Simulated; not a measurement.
Starting geometry of a relaxation: [BClH]+ (intended: bonds B1–Cl2, B1–H3), bond B1-H3 stretched by 1.4 A.

```xyz
3

B      0.3490     0.0122     0.0031
Cl     1.8615     0.0602     0.0157
H     -2.2105    -0.0725    -0.0188
```
Charge +1, spin multiplicity 1.

Question: What does the optimisation end at, by frozen-core CCSD(T)/def2-TZVP, restricted?

Answer: After 10 energy evaluations the energy has fallen by 106.7 kcal/mol and the intended bonds are there. Against the start: Newly counted as bonds: B1–H3 (2.56 → 1.18 Å). The end point (C∞v): minimum.

Final geometry:
```xyz
3

B     -0.1404    -0.0046    -0.0012
Cl     1.4552     0.0473     0.0123
H     -1.3148    -0.0428    -0.0111
```

Bonds are judged by distance (1.2 times the sum of covalent radii, 1.32 for bridging hydrogen, 1.5 where pieces are held stiffly; atoms across a flat four-ring of two O, N, S or halogen bridges, and doubly bridged s-block atoms, are not joined).
